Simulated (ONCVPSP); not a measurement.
## Varying the ONCV potential for Bi (Z = 83)

Base potential:

* Element: Bi (Z = 83)
* Generator: ONCVPSP 4.0.1
* Type: optimised norm-conserving Vanderbilt (ONCV)
* Functional: PBE
* Relativity: scalar-relativistic
* Frozen core: [Xe] 4f14
* Valence charge: 15
* Reference configuration: 5d10 6s2 6p2 (charge +1)
* Partial waves: 6s: rc 1.90 bohr, ncon 4, nbas 7, qcut 2.7 1/bohr, 2 projectors, debl 3.7 Ha; 6p: rc 2.10 bohr, ncon 3, nbas 8, qcut 4.7 1/bohr, 1 projector; 5d: rc 1.35 bohr, ncon 3, nbas 7, qcut 7.5 1/bohr, 2 projectors, debl 1.3 Ha
* Local potential: polynomial inside 1.05 bohr (lpopt 5, dvloc0 0 Ha)
* Core correction: Teter function fitted to the true core (icmod 2), fcfact 0.25

All-electron outer shells of the reference configuration (PBE, scalar-relativistic, ld1.x):

| shell | level (eV) | outermost node (bohr) | outermost maximum (bohr) |
| --- | --- | --- | --- |
| 4f | -160.75 | – | 0.34 |
| 5p | -104.00 | 0.48 | 0.86 |
| 5d | -35.19 | 0.51 | 1.03 |
| 6s | -22.11 | 0.98 | 1.86 |
| 6p | -11.44 | 1.14 | 2.35 |

Cutoffs, loose and tight: the cutoffs (Ha) at which the residual kinetic energy of the hardest occupied pseudo-wave falls to 1 and 0.1 mHa per electron. They do not see the model core or the augmentation charge, which bear on the density cutoff. Test errors are all-electron minus pseudo excitation energies from the reference, over the configurations 5d10 6s2 6p3; 5d10 6s2 6p1; 5d10 6s2 6p0; 5d10 6s2 6p2.5. A dash means not determined; rows that change the core or the reference have their own tests. The largest error is taken over the tests solved by every variant that gives reliable tests at all: 5d10 6s2 6p1; 5d10 6s2 6p2.5; 5d10 6s2 6p3.

A true bound ghost makes a file unfit for plane-wave use even where its test errors are small: the radial tests pick states by their node count and pass the ghost by.

```csv
change,outcome,"cutoff, loose","cutoff, tight",bound ghosts,GHOST(+) flags above zero,largest test error (meV)
base,generated,26 Ha,35 Ha,"s, p",s,-6.9
"all radii but the core radius scaled by about 0.76 (s 1.44, p 1.58, d 1.02 bohr); local potential polynomial inside 0.80 bohr (lpopt 5, dvloc0 0 Ha)","failed: optimize: ERROR ps0norm > uunorm, code will stop",–,–,–,–,–
"local potential polynomial inside 1.05 bohr (lpopt 5, dvloc0 9 Ha)",generated,26 Ha,35 Ha,"s, p",none,-8.2
"s: rc 1.35, qcut 3.8","failed: optimize: ERROR ps0norm > uunorm, code will stop",–,–,–,–,–
s: rc 1.92,generated,26 Ha,35 Ha,"s, p",s,-6.9
```

Cost: 5 timed runs behind this (2 unconverged or failed) lasted 0.5 to 6.8 s of wall time each (median 6.4 s), on one thread (processor not recorded).
